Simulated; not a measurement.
`C#C[SiH2]C(=O)O` + H₂S → `C#C[SiH2]S` + `O=CO`  (ligand exchange at the Si–C bond)

Program: an electronic-structure code. Geometries: PBE0-D4/def2-TZVP. ΔE: electronic, gas phase. CCSD(T)/CBS adds triple-zeta CCSD(T) − MP2 to the extrapolated MP2 energy (def2 sets, frozen cores). This one scheme is used for every species. Functionals use def2-TZVPP. HSE06 is defined as in plane-wave codes. Each species was taken in one conformer, which may not be the lowest.

```json
{"level": "PBE0-D4", "ΔE (kJ/mol)": "-73.7", "difference from CCSD(T)/CBS": "-2.8"}
{"level": "HSE06-D4", "ΔE (kJ/mol)": "-73.8", "difference from CCSD(T)/CBS": "-2.9"}
{"level": "CAM-B3LYP-D4", "ΔE (kJ/mol)": "-66.9", "difference from CCSD(T)/CBS": "4.0"}
{"level": "PBE", "ΔE (kJ/mol)": "-68.6", "difference from CCSD(T)/CBS": "2.3"}
{"level": "PBE0", "ΔE (kJ/mol)": "-74.2", "difference from CCSD(T)/CBS": "-3.3"}
{"level": "r2SCANh", "ΔE (kJ/mol)": "-73.3", "difference from CCSD(T)/CBS": "-2.4"}
{"level": "r2SCAN0", "ΔE (kJ/mol)": "-75.8", "difference from CCSD(T)/CBS": "-4.9"}
{"level": "BHLYP", "ΔE (kJ/mol)": "-73.4", "difference from CCSD(T)/CBS": "-2.5"}
{"level": "LC-ωPBE", "ΔE (kJ/mol)": "-72.6", "difference from CCSD(T)/CBS": "-1.7"}
{"level": "HF/def2-SVP", "ΔE (kJ/mol)": "-75.8", "difference from CCSD(T)/CBS": "-4.9"}
{"level": "CCSD/def2-SVP", "ΔE (kJ/mol)": "-67.5", "difference from CCSD(T)/CBS": "3.4"}
{"level": "MP2/def2-TZVPP", "ΔE (kJ/mol)": "-75.7", "difference from CCSD(T)/CBS": "-4.8"}
{"level": "MP2/def2-QZVPP", "ΔE (kJ/mol)": "-76.2", "difference from CCSD(T)/CBS": "-5.3"}
{"level": "SCS-MP2/def2-QZVPP", "ΔE (kJ/mol)": "-74.1", "difference from CCSD(T)/CBS": "-3.2"}
{"level": "HF/CBS(def2)", "ΔE (kJ/mol)": "-78.4", "difference from CCSD(T)/CBS": "-7.5"}
{"level": "CCSD/CBS(def2)", "ΔE (kJ/mol)": "-72.2", "difference from CCSD(T)/CBS": "-1.3"}
{"level": "CCSD(T)/CBS", "ΔE (kJ/mol)": "-70.9", "difference from CCSD(T)/CBS": "0"}
```

Largest T1 diagnostic among the species: 0.016.

Leaving LDA and LC-ωPBE aside and taking each functional with its dispersion term where it has one, the values, not all of them listed here, spread over 14.1 kJ/mol, from PBE-QIDH to BLYP-D4. LDA lies +3.7 kJ/mol from PBE without D4. From r2SCAN to r2SCAN0 (25 % exact exchange), in def2-TZVPP and without D4, ΔE moves by −4.4 kJ/mol. At CCSD(T), def2-SVP lies +5.2 kJ/mol from the extrapolated value and def2-TZVPP +1.2 kJ/mol.

CCSD(T)/CBS has its own doubt, a few kJ/mol and more with outer-core shells, so smaller differences from it don't rank the levels.

Wall times of runs on species here (3 to 10 atoms): BLYP-D4/def2-TZVPP single point (4 runs), 0.2 to 2.4 s each on 2 to 4 threads; PBE0-D4/def2-TZVPP single point (4 runs), 0.25 to 3.2 s each on 2 to 4 threads; CAM-B3LYP-D4/def2-TZVPP single point (4 runs), 0.25 to 4.1 s each on 2 to 4 threads; PBE0-D4/def2-TZVP relaxation (4 runs), 0.6 s to 2.9 min each on 2 to 4 threads; CCSD(T)/def2-TZVPP single point (4 runs), 0.3 s to 1.9 min each on 2 to 4 threads; CCSD(T)/def2-QZVPP single point (2 runs), 8 s to 8 min each on 2 threads. They ran on various AMD EPYC and Arm Neoverse processors (where recorded). Some hosts were shared with other jobs. The program was a development build.
